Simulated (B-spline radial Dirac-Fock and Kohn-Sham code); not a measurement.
# The M4-N67N67 Auger spectrum of U

System: the U atom in the configuration [Rn] 5f1 6d3 7s2 (not the ground configuration).

Calculated with a radial finite-basis atomic code, using Dirac-Fock energy differences between relaxed states, corrected for Breit and QED terms. The two-hole levels come from diagonalising the Coulomb interaction among the jj configurations; intensities are independent-particle Coulomb rates. Kinetic energies are from the vacuum level. The model has no electron correlation. Open outer shells are spectators and are not coupled to the holes.

| kinetic energy (eV) | J | leading jj holes (weight) | leading LS term (weight) |
| --- | --- | --- | --- |
| 2878.3 | 0 | N6N6 (0.92) | ¹S0 (0.71) |
| 2890.4 | 2 | N6N6 (0.91) | ¹D2 (0.48) |
| 2895.5 | 4 | N6N6 (0.99) | ³H4 (0.65) |
| 2896.9 | 1 | N6N7 (1.00) | ³P1 (1.00) |
| 2898.4 | 6 | N6N7 (0.97) | ¹I6 (0.96) |
| 2900.2 | 2 | N6N7 (0.87) | ³P2 (0.57) |
| 2902.2 | 0 | N7N7 (0.92) | ³P0 (0.71) |
| 2905.0 | 3 | N6N7 (1.00) | ³F3 (1.00) |
| 2905.4 | 4 | N6N7 (0.99) | ³F4 (0.36) |
| 2907.2 | 5 | N6N7 (1.00) | ³H5 (1.00) |
| 2910.6 | 2 | N7N7 (0.94) | ¹D2 (0.52) |
| 2915.8 | 4 | N7N7 (1.00) | ³F4 (0.60) |
| 2917.3 | 6 | N7N7 (0.97) | ³H6 (0.96) |

The intensity is shared as follows: 2898.4 eV 50.9 %, 2895.5 eV 20.5 %, 2907.2 eV 11.1 %, 2905.4 eV 7.4 %, 2890.4 eV 4.3 %, 2905.0 eV 2.6 %, 2900.2 eV 1.1 %, 2878.3 eV 0.8 %, 2896.9 eV 0.5 %, 2917.3 eV 0.4 %, 2910.6 eV 0.3 %, 2915.8 eV 0.2 %, 2902.2 eV 0.0 %.

The strongest line, by its leading LS label ¹I6, lies at 2898.4 eV. The mean weight of the leading component is 0.96 in jj and 0.73 in LS coupling, so jj labels describe these levels better.
